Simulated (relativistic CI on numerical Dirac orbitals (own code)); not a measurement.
# Line list: Electric-dipole lines, Bk VII

These numbers are calculated, not measured: Dirac-Coulomb-Breit CI, separate exchange-only KLI orbitals for each configuration, QED by a radiative potential, unscaled Slater integrals (own radial code, finite nucleus).

Configuration list (outside the closed core [Xe] 4f14 5d10 6p6): 5f5 6s2, 5f4 6s2 6d, 5f4 6s2 7s, 5f4 6s2 7p, 5f7, 5f4 6s2 8s, 5f3 6s2 7s2. Levels of other configurations are missing.

| λ vac (Å) | Lower | Upper | A (s⁻¹) | gf | Branching (%) |
| --- | --- | --- | --- | --- | --- |
| 581.67 | 5f5 6s2 6H°_7/2 [2] | 5f4 6s2 6d 6K_9/2 [200] | 1.91e+06 | 9.69e-04 | 6.9 |
| 599.24 | 5f5 6s2 6H°_9/2 [3] | 5f4 6s2 6d 6K_9/2 [200] | 1.08e+06 | 5.82e-04 | 3.9 |
| 614.80 | 5f5 6s2 6H°_11/2 [7] | 5f4 6s2 6d 6K_9/2 [200] | 2.32e+06 | 1.32e-03 | 8.4 |
| 622.19 | 5f5 6s2 6F°_7/2 [8] | 5f4 6s2 6d 6K_9/2 [200] | 2.40e+06 | 1.39e-03 | 8.7 |
| 634.80 | 5f5 6s2 6H°_11/2 [7] | 5f4 6s2 6d 6L_11/2 [199] | 8.59e+04 | 6.22e-05 | 1.5 |
| 641.45 | 5f5 6s2 6F°_9/2 [11] | 5f4 6s2 6d 6K_9/2 [200] | 3.12e+05 | 1.92e-04 | 1.1 |
| 649.06 | 5f5 6s2 6H°_13/2 [9] | 5f4 6s2 6d 6L_11/2 [199] | 4.01e+05 | 3.04e-04 | 7.0 |
| 671.91 | 5f5 6s2 4I°_9/2 [16] | 5f4 6s2 6d 6K_9/2 [200] | 3.70e+06 | 2.50e-03 | 13.4 |
| 673.24 | 5f5 6s2 4K°_11/2 [18] | 5f4 6s2 6d 6K_9/2 [200] | 6.13e+06 | 4.17e-03 | 22.2 |
| 681.84 | 5f5 6s2 4G°_7/2 [20] | 5f4 6s2 6d 6K_9/2 [200] | 3.31e+06 | 2.31e-03 | 12.0 |
| 695.88 | 5f5 6s2 4I°_9/2 [16] | 5f4 6s2 6d 6L_11/2 [199] | 3.55e+05 | 3.10e-04 | 6.2 |
| 696.92 | 5f5 6s2 4L°_13/2 [17] | 5f4 6s2 6d 6L_11/2 [199] | 2.13e+06 | 1.86e-03 | 36.8 |
| 697.30 | 5f5 6s2 4K°_11/2 [18] | 5f4 6s2 6d 6L_11/2 [199] | 4.18e+05 | 3.65e-04 | 7.2 |
| 707.94 | 5f5 6s2 4G°_9/2 [24] | 5f4 6s2 6d 6K_9/2 [200] | 4.69e+05 | 3.52e-04 | 1.7 |
| 720.72 | 5f5 6s2 4H°_7/2 [28] | 5f4 6s2 6d 6K_9/2 [200] | 1.08e+06 | 8.42e-04 | 3.9 |
| 724.87 | 5f5 6s2 2G°_9/2 [32] | 5f4 6s2 6d 6K_9/2 [200] | 1.21e+06 | 9.56e-04 | 4.4 |
| 749.57 | 5f5 6s2 4K°_13/2 [29] | 5f4 6s2 6d 6L_11/2 [199] | 2.17e+05 | 2.19e-04 | 3.8 |
| 755.85 | 5f5 6s2 4G°_7/2 [43] | 5f4 6s2 6d 6K_9/2 [200] | 4.16e+05 | 3.57e-04 | 1.5 |
| 795.35 | 5f5 6s2 4F°_9/2 [59] | 5f4 6s2 6d 6K_9/2 [200] | 3.48e+05 | 3.30e-04 | 1.3 |
| 798.85 | 5f5 6s2 2H°_11/2 [46] | 5f4 6s2 6d 6L_11/2 [199] | 5.95e+05 | 6.83e-04 | 10.3 |

Terms are leading LS components. Brackets give the number of a level in order of energy, since labels repeat. The list gives strong lines, with weight on those to low levels, without lines whose two gauges differ by over a factor of 2.5, among the lowest 200 of 2570 levels, so that lines to higher ones, which can be the strongest, are missing. Levels whose partners in the same complex of configurations lie outside the list can be far off, and so can their lines. Rates are taken at the computed energies, electric ones in the length gauge.

At this charge configurations can still be misplaced by up to about 7 % of their energy. Terms inside the open d or f shell come out 10 to 20 % too wide with unscaled integrals. Levels and lines within the n = 5 or 6 shells can be off by up to 10 % or somewhat more, and those that change n by about 2 %, since core polarisation is missing.

LS names give the leading component of a level, which can be under half, so a name can repeat, a term be missing and a line seem to break the LS rules.

Run time: the run behind this took 2 s on one thread (processor not recorded).
